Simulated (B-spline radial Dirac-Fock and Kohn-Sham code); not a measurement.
# Form factor and incoherent scattering function of Ds⁸⁷⁺

System: the Ds⁸⁷⁺ ion, [Ar] 3d5 (predicted ground configuration).

The run's input, task.json:

```json
{"items": [{
  "Z": 110,
  "q": 87,
  "cfg": [[1, 0, 2], [2, 0, 2], [2, 1, 6], [3, 0, 2], [3, 1, 6], [3, 2, 5]],
  "A": 282,
  "rrms": 6.0522,
  "do": ["scatter"],
  "s": [0.0, 0.04, 0.05, 0.07, 0.09, 0.11, 0.14, 0.18, 0.23, 0.3, 0.38, 0.48, 0.62, 0.79, 1.01, 1.28, 1.64, 2.1, 2.68, 3.42, 4.37, 5.58, 7.13],
  "pz": [0, 0.1, 0.2, 0.3, 0.4, 0.5, 0.6, 0.8, 1.0, 1.2, 1.4, 1.6, 1.8, 2.0, 2.5, 3.0, 4.0, 5.0, 7.0, 10.0, 15.0, 20.0, 30.0, 40.0, 60.0, 100.0],
  "hv_scatter": [1000, 2000, 8047.8, 20000, 30000, 50000, 200000, 500000]
}]}
```

Command: `python xray_run.py task.json out`

Method: configuration-average Dirac-Fock orbitals. Computed with a radial atomic solver. f₀ is the Fourier transform of the spherical electron density, S the Waller-Hartree incoherent function, and s = sin θ/λ. The electron scattering factor follows from the Mott-Bethe formula f_e = 0.023934 Å⁻¹·(Z − f₀)/s².

```tsv
s (Å⁻¹)	f₀	S	f_e (Å)
0	23.000	0.000	–
0.04	22.998	0.002	1301.446
0.05	22.996	0.003	832.938
0.07	22.993	0.007	424.985
0.09	22.988	0.011	257.103
0.11	22.983	0.017	172.122
0.14	22.972	0.027	106.272
0.18	22.953	0.045	64.302
0.23	22.924	0.073	39.397
0.3	22.871	0.125	23.171
0.38	22.793	0.199	14.454
0.48	22.672	0.316	9.072
0.62	22.456	0.522	5.451
0.79	22.126	0.834	3.370
1.01	21.597	1.328	2.074
1.28	20.807	2.053	1.303
1.64	19.561	3.163	0.805
2.1	17.757	4.710	0.501
2.68	15.365	6.672	0.315
3.42	12.502	8.957	0.200
4.37	9.593	11.373	0.126
5.58	7.272	13.687	0.079
7.13	5.781	15.773	0.049
```

f₀ starts at the number of electrons, 23, and has fallen to half at s ≈ 3.75 Å⁻¹. The sum of ⟨r²⟩ over the electrons is 0.1954 bohr². For an ion f_e diverges as s goes to zero, because of the net charge.
